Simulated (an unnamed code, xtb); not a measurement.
One start, two levels: tetrasilane (intended: SMILES [SiH3][SiH2][SiH2][SiH3]), torsions set: Si1-Si2-Si3-Si4 = 120 deg, Si2-Si3-Si4-H12 = 180 deg.

```xyz
14

Si     1.5650     1.9758    -1.2638
Si    -0.4536     1.1600    -0.4863
Si    -0.4836    -1.1601    -0.2982
Si    -0.8812    -1.9427     1.8421
H      1.6334     3.4318    -1.4142
H      2.6594     1.6015    -0.3620
H      1.8947     1.4102    -2.5750
H     -1.5603     1.6497    -1.3260
H     -0.7538     1.7435     0.8332
H      0.8173    -1.6748    -0.7646
H     -1.4332    -1.7742    -1.2415
H     -0.8860    -3.4080     1.8854
H      0.0825    -1.5020     2.8544
H     -2.2004    -1.5110     2.3166
```
Charge 0, spin multiplicity 1.

With GFN2-xTB in xtb 6.7.1 the first stationary point (very flat minimum (lowest mode 15 cm⁻¹; its symmetry is not resolved)) lies 0.023 eV below the start; the intended bonds are there; point group C2.

Task: What does PBE0/def2-TZVP, restricted as run in the unnamed code give from the same start?

Result: The same connectivity: the first stationary point (minimum) lies 0.150 eV below the start; the intended bonds are there; point group C2h.
Bond lengths (Å): Si1–Si2 2.341, Si1–H5 1.488, Si1–H6 1.488, Si1–H7 1.488, Si2–Si3 2.342, Si2–H8 1.491, Si2–H9 1.491, Si3–Si4 2.341, Si3–H10 1.491, Si3–H11 1.491, Si4–H12 1.488, Si4–H13 1.488, Si4–H14 1.488; angles (°): Si2–Si1–H5 111.1, Si2–Si1–H6 109.9, Si2–Si1–H7 109.9, H5–Si1–H6 108.7, H5–Si1–H7 108.7, H6–Si1–H7 108.6, Si1–Si2–Si3 111.7, Si1–Si2–H8 109.5, Si1–Si2–H9 109.6, Si3–Si2–H8 109.1, Si3–Si2–H9 109.1, H8–Si2–H9 107.8, Si2–Si3–Si4 111.7, Si2–Si3–H10 109.1 (the first ones only).  Bonds are judged by distance (1.2 times the sum of covalent radii, 1.32 for bridging hydrogen, 1.5 where pieces are held stiffly; atoms across a flat four-ring of two O, N, S or halogen bridges, and doubly bridged s-block atoms, are not joined).
